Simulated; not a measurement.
Stepwise reaction of `[ZnH2]` with methanol, as a gas-phase model of exchange steps in deposition or etching. ΔE in kJ/mol; ΔG adds harmonic PBE0-D4 terms to CCSD(T)/CBS, at 1 bar.

Calculated with an electronic-structure code (gas phase, PBE0-D4/def2-TZVP geometries, no zero-point term in ΔE). CBS: MP2 limit from def2 TZ/QZ plus the TZ coupled-cluster correction, frozen cores. This one scheme is used for every species. DFT in def2-TZVPP. B3LYP here is the variant with VWN-RPA as its local correlation; programs differ in this. Scalar relativity is left out up to krypton. One conformer a species, not always the lowest.

| step | reaction | PBE-D4 | B3LYP-D4 | ωB97M-V | CCSD(T)/CBS | ΔG(600 K) |
| --- | --- | --- | --- | --- | --- | --- |
| 1 | `[ZnH2]` + CH₃OH → `C[O][ZnH]` + H₂ | -23.0 | -22.8 | -17.4 | -27.1 | -34.6 |

Problem. Give the row of step 2, `C[O][ZnH]` + CH₃OH → `C[O][Zn][O]C` + H₂. (Estimate.)

Solution. Computed: 
```csv
step,reaction,PBE-D4,B3LYP-D4,ωB97M-V,CCSD(T)/CBS,ΔG(600 K)
2,`C[O][ZnH]` + CH₃OH → `C[O][Zn][O]C` + H₂,5.4,5.2,10.1,-1.8,3.4
```

Problem. By hand: ΔE of the 2 steps together at CCSD(T)/CBS.

Solution. (-27.1) + (-1.8) = -28.9 kJ/mol, or -14.5 kJ/mol a step.

In ΔE each step is higher than the one before. ΔG lies between -34.6 and 3.4 kJ/mol a step. PBE-D4 differs from CCSD(T)/CBS by 4.1 to 7.2 kJ/mol a step. Isolated molecules leave out the surface, adducts and barriers. Largest T1 diagnostic: 0.017.

Wall-clock times of runs on species here (2 to 11 atoms): PBE0-D4/def2-TZVPP single point (5 runs), 0.05 to 3.7 s each; B3LYP-D4/def2-TZVPP single point (5 runs), 0.1 to 6 s each; wB97M-V/def2-TZVPP single point (5 runs), 0.15 to 14 s each; PBE0-D4/def2-TZVP vibrational analysis (5 runs), 0.15 s to 3 min each. They ran on 2 to 4 threads of AMD EPYC 7R13 or Arm Neoverse V2 (where recorded). Some hosts were shared, and the program was a development build.
